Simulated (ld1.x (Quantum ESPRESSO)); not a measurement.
**Transferability test, TM potential for niobium**

```json
{
  "Element": "niobium (Nb)",
  "Generator": "ld1.x (Quantum ESPRESSO) 7.5",
  "Type": "norm-conserving Troullier–Martins (Kleinman–Bylander form)",
  "Functional": "PBE",
  "Relativity": "non-relativistic",
  "Frozen core": "[Kr]",
  "Valence charge": "5",
  "Reference configuration": "4d4 5s0.5 5p0 (charge +0.5)",
  "Partial waves": "5p (bound, empty): rc 3.10 bohr; 4d (bound): rc 1.55 bohr; 5s (bound): rc 2.50 bohr",
  "Local potential": "the s channel",
  "Core correction": "none"
}
```

Energies are relative to the spin-unpolarised reference configuration 4d4 5s0.5 5p0; without spin polarisation the order of configurations can differ from experiment.

| valence configuration | charge | ΔE all-electron (eV) | error AE − PS (meV) |
| --- | --- | --- | --- |
| 4d4 5s1 5p0 | 0 | -2.490 | +5.7 |
| 4d4 5s0 5p0 | +1 | 3.816 | +13 |
| 4d3 5s0 5p0 | +2 | 18.065 | -5.6 |
| 4d4 5s0 5p1 | 0 | 0.207 | +1.9 |
| 4d3 5s2 5p0 | 0 | -2.470 | -32 |
| 4d4.5 5s0.5 5p0 | 0 | -2.145 | -5.0 |
| 4d2 5s0 5p0 | +3 | 43.132 | -151 |

The run behind this took 1.2 s of wall time on one thread (processor not recorded).
